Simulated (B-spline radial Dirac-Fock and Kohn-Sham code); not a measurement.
Compton profile of U⁷²⁺

System: the U⁷²⁺ ion, configuration [Ar] 3d2.

Input of the calculation (task.json; shells as n, l, electrons):

```json
{"items": [{
  "Z": 92,
  "q": 72,
  "cfg": [[1, 0, 2], [2, 0, 2], [2, 1, 6], [3, 0, 2], [3, 1, 6], [3, 2, 2]],
  "A": 238,
  "rrms": 5.8571,
  "do": ["scatter"],
  "s": [0.0, 0.05, 0.1, 0.15, 0.2, 0.25, 0.3, 0.35, 0.4, 0.45, 0.5, 0.6, 0.7, 0.8, 0.9, 1.0, 1.1, 1.2, 1.4, 1.6, 1.8, 2.0, 2.5, 3.0, 3.5, 4.0, 5.0, 6.0],
  "pz": [0, 0.1, 0.2, 0.3, 0.4, 0.5, 0.6, 0.8, 1.0, 1.2, 1.4, 1.6, 1.8, 2.0, 2.5, 3.0, 4.0, 5.0, 7.0, 10.0, 15.0, 20.0, 30.0, 40.0, 60.0, 100.0],
  "hv_scatter": [1000, 2000, 5000, 20000, 30000, 100000, 500000, 1000000]
}]}
```

Command: `python xray_run.py task.json out`

The computed values come from a radial B-spline solver: the impulse approximation on configuration-average Dirac-Fock orbitals. pz is in atomic units of momentum; subshell profiles are per electron, for a selection of subshells; open shells are spread over both j values by their weights.

```tsv
pz	J total	J 2p1/2	J 3p3/2	J 3d5/2
0	0.5086	0.0127	0.0347	0.0230
0.8	0.5075	0.0127	0.0347	0.0230
1	0.5069	0.0127	0.0347	0.0230
1.2	0.5061	0.0127	0.0347	0.0230
1.4	0.5052	0.0127	0.0347	0.0230
1.6	0.5042	0.0127	0.0347	0.0230
1.8	0.5030	0.0127	0.0347	0.0230
2	0.5017	0.0127	0.0347	0.0230
2.5	0.4978	0.0127	0.0346	0.0230
3	0.4930	0.0127	0.0345	0.0230
4	0.4809	0.0127	0.0342	0.0230
5	0.4655	0.0127	0.0335	0.0229
7	0.4260	0.0126	0.0309	0.0228
10	0.3528	0.0125	0.0240	0.0219
15	0.2354	0.0120	0.0107	0.0178
20	0.1586	0.0109	0.00365	0.0118
30	0.08598	0.00792	0.00179	0.00354
40	0.04969	0.00498	0.00144	0.000895
60	0.01856	0.00168	0.000412	6.81e-05
100	0.004557	0.000230	3.02e-05	1.31e-06
```

J(0) = 0.5086. The 3p3/2 subshell gives the largest part, 27 %.

Mean momentum ⟨p⟩ by subshell (a.u.): 1s1/2 111, 2s1/2 39.9, 2p1/2 51.7, 2p3/2 41.7, 3s1/2 21.2, 3p1/2 25.0, 3p3/2 22.1, 3d3/2 26.3, 3d5/2 25.4.
